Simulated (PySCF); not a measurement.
# Basis-set dependence of population analyses: `C=C1C[SiH2][Se]1`

Compound: C3H6SeSi.
Structure used (PBE0-D3(BJ)/def2-SVP), in Å, numbered top down from 1:
```
atom  x, y, z in Å
C1     2.0731    0.1394    0.1726
C2     0.7554   -0.0052    0.3071
C3    -0.2877   -0.1771   -0.7813
Si4   -1.8013    0.0298    0.3420
Se5   -0.2088    0.0088    1.9875
H6     2.5260    0.1266   -0.8235
H7     2.7348    0.2733    1.0314
H8    -0.1751    0.5476   -1.6030
H9    -0.2437   -1.1899   -1.2159
H10   -2.5506    1.3138    0.2036
H11   -2.7821   -1.0951    0.3643
```

PBE0 throughout (PySCF), one geometry, spherical d and f functions. The structure is a single PBE0-D3(BJ)/def2-SVP conformer in the gas phase; no vibrational or solvent corrections. The calculation is non-relativistic, for selenium too. The first 7 of 9 kinds of atom are listed.

Mulliken charges (e):

```
      basis  functions      C1      C2      C3     Si4     Se5      H6      H7
     STO-3G         48  -0.192  -0.078  -0.303  +0.544  -0.099  +0.077  +0.082
   pcSseg-0         77  -0.366  -0.388  -0.946  +0.672  +0.055  +0.224  +0.226
      6-31G         79  -0.355  -0.278  -0.618  +0.517  +0.132  +0.165  +0.170
     6-31G*        104  -0.435  +0.017  -0.578  +0.456  -0.144  +0.176  +0.184
    cc-pVDZ        117  -0.006  -0.279  -0.120  +0.291  -0.059  +0.039  +0.046
   def2-SVP        122  -0.071  -0.213  -0.227  +0.463  -0.133  +0.049  +0.053
aug-cc-pVDZ        186  +0.447  +0.519  -0.193  -0.158  -0.091  -0.420  -0.434
  def2-TZVP        214  -0.323  +0.058  -0.339  +0.210  -0.127  +0.131  +0.139
    cc-pVTZ        251  -0.287  -0.013  -0.269  +0.257  -0.113  +0.120  +0.122
```

IAO charges (e):

```csv
basis,functions,C1,C2,C3,Si4,Se5,H6,H7
STO-3G,48,-0.294,-0.160,-0.517,+0.614,+0.017,+0.131,+0.134
pcSseg-0,77,-0.324,-0.112,-0.541,+0.497,-0.040,+0.151,+0.154
6-31G,79,-0.342,-0.091,-0.530,+0.499,-0.052,+0.156,+0.160
6-31G*,104,-0.337,-0.078,-0.543,+0.639,-0.092,+0.150,+0.153
cc-pVDZ,117,-0.349,-0.079,-0.542,+0.633,-0.078,+0.151,+0.154
def2-SVP,122,-0.338,-0.081,-0.539,+0.648,-0.078,+0.147,+0.149
aug-cc-pVDZ,186,-0.364,-0.076,-0.547,+0.638,-0.083,+0.156,+0.158
def2-TZVP,214,-0.362,-0.080,-0.561,+0.676,-0.084,+0.156,+0.158
cc-pVTZ,251,-0.361,-0.080,-0.558,+0.661,-0.082,+0.156,+0.158
```

Which scheme is steadiest as the basis changes?

Largest range over the bases for any column: IAO 0.18 e, Mulliken 0.91 e. IAO charges move least and Mulliken charges most, counted in e. Without the minimal STO-3G basis the ranges are IAO 0.18, Mulliken 0.91 e.

How much do the charges still move between the two largest bases, def2-TZVP and cc-pVTZ?

At most, over all atoms: Mulliken 0.071 e, IAO 0.015 e.

What do the same runs give for the total energy, the frontier levels and the dipole moment?

```csv
basis,energy (Eh),HOMO (eV),LUMO (eV),μ (D)
STO-3G,-2777.0760,-3.64,3.73,2.33
pcSseg-0,-2805.0924,-6.32,-0.51,2.04
6-31G,-2807.9582,-6.08,-0.48,2.18
6-31G*,-2808.0915,-6.09,-0.39,1.95
cc-pVDZ,-2808.3873,-6.18,-0.30,1.70
def2-SVP,-2807.9434,-6.21,-0.26,1.70
aug-cc-pVDZ,-2808.3969,-6.28,-0.69,1.71
def2-TZVP,-2808.4649,-6.30,-0.51,1.68
cc-pVTZ,-2808.5082,-6.28,-0.48,1.69
```

The dipole is fixed by the density alone, so its range of 0.65 D shows that the density itself changes with the basis, not only its division among atoms.

Time and hardware: 9 timed runs behind this (inputs of 11 atoms) took 4.2 to 40 s of wall time each (median 11 s), on one thread of Arm Neoverse V1. Of these: PBE0/STO-3G NMR shielding, 4.2 s; PBE0/6-31G NMR shielding, 8 s; PBE0/6-31G* NMR shielding, 10 s; PBE0/cc-pVDZ NMR shielding, 14 s; PBE0/aug-cc-pVDZ NMR shielding, 24 s; PBE0/cc-pVTZ NMR shielding, 40 s. This isn't a like-for-like benchmark. The hosts were shared with other jobs, which can slow a run.
